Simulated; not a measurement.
Lv I, 116 electrons, occupied as [Rn] 5f14 6d10 7p6 (a chosen configuration; the ground configuration is not known). Method: scalar-relativistic Kohn-Sham, PBEsol, spin-polarised, spherical densities, point nucleus; computed with a radial shooting solver on a logarithmic mesh with Libxc functionals.

Normalised radial functions P(r) = r R(r), r in bohr:

r	6p	6d
0.0004332	0.0022	0.0000
0.0005966	0.0036	0.0000
0.0008151	0.0057	0.0000
0.001122	0.0092	0.0001
0.001533	0.0146	0.0001
0.002112	0.0234	0.0003
0.002885	0.0365	0.0006
0.003973	0.0569	0.0014
0.005428	0.0860	0.0031
0.007475	0.1270	0.0067
0.01029	0.1783	0.0145
0.01406	0.2301	0.0298
0.01937	0.2629	0.0591
0.02646	0.2377	0.1075
0.03644	0.1108	0.1781
0.04978	-0.1108	0.2484
0.06855	-0.3236	0.2644
0.09365	-0.2967	0.1463
0.129	0.0837	-0.1240
0.1776	0.4658	-0.3519
0.2426	0.2419	-0.2252
0.3341	-0.4761	0.2592
0.4565	-0.5948	0.5238
0.6286	0.3027	0.1012
0.8588	1.1187	-0.6334
1.183	1.0417	-0.9966
1.616	0.4980	-0.7998
2.225	0.1241	-0.3994
3.064	0.0150	-0.1264
4.186	0.0008	-0.0246
5.765	0.0000	-0.0023
7.876	0.0000	-0.0001

6p: eigenvalue -98.675 eV, 4 radial nodes at r = 0.0431, 0.122, 0.272, 0.576 bohr, <r> = 1.05 bohr, 90 % of the charge inside 1.48 bohr. 6d: eigenvalue -30.180 eV, 3 radial nodes at r = 0.113, 0.285, 0.657 bohr, <r> = 1.39 bohr, 90 % of the charge inside 2.03 bohr.

Run time: the run behind this needed 0.47 s of wall time on one thread (processor not recorded).
